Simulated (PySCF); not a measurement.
Bonds: Ru1-C2, Ru1-C6, Ru1-C8, Ru1-C12, Ru1-C14, Ru1-C16, C6-O7, C12-O13, C14-O15, C16-O17. C2 carries H3, H4, H5; C8 carries H9, H10, H11.

Geometry: PBE0-D3(BJ)/def2-SVP; GIAO shifts from PySCF 2.14, gas phase, scalar relativity only through the core potential, averaged over equivalent atoms.

At wB97X-D/pcSseg-1 (def2-TZVP on Ru) (240 basis functions, 68 s wall time on 1 thread of an Arm Neoverse V2, shared host):
```csv
atoms,δ (ppm)
C14/C16,221.9
C6/C12,213.2
C2/C8,-12.0
H3/H4/H5/H9/H10/H11,-0.29
O15/O17,417.8
O7/O13,409.9
```

References, each an isolated molecule treated in the same way: TMS for ¹³C (σ = 184.54 ppm) and ¹H (σ = 31.38 ppm); ¹⁷O (σ = 333.19 ppm) vs H2O.

Predict the values at PBE0/pcSseg-1 (def2-TZVP on Ru) on the same geometry.

## Answers


```csv
atoms,δ at PBE0/pcSseg-1 (def2-TZVP on Ru),change
C14/C16,220.3,-1.6
C6/C12,210.4,-2.8
C2/C8,-9.1,+2.9
H3/H4/H5/H9/H10/H11,-0.19,+0.10
O15/O17,417.0,-0.8
O7/O13,407.7,-2.2
```

Scale: ¹³C (σ = 184.41 ppm), ¹H (σ = 31.27 ppm) against TMS; ¹⁷O (σ = 334.56 ppm) against H2O (reference shieldings calculated alike).

The largest change is at C2/C8 (carbon bonded to Ru, 3 H). Cost: 240 basis functions, 73 s wall time on 1 thread of an Arm Neoverse V2, shared host. The order of the carbon signals is the same at both levels.

Ru is described by an effective core potential, so it has no shielding of its own here; spin–orbit effects on the atoms bonded to it, which can be large, are absent, and the values of these neighbours are rough. Unscaled 17O shifts of doubly bonded oxygen tend to come out too high, by tens of ppm or more. Experimental scales use liquid or dissolved standards, which lie at an offset from isolated H2O (liquid H2O: subtract about 36 ppm).
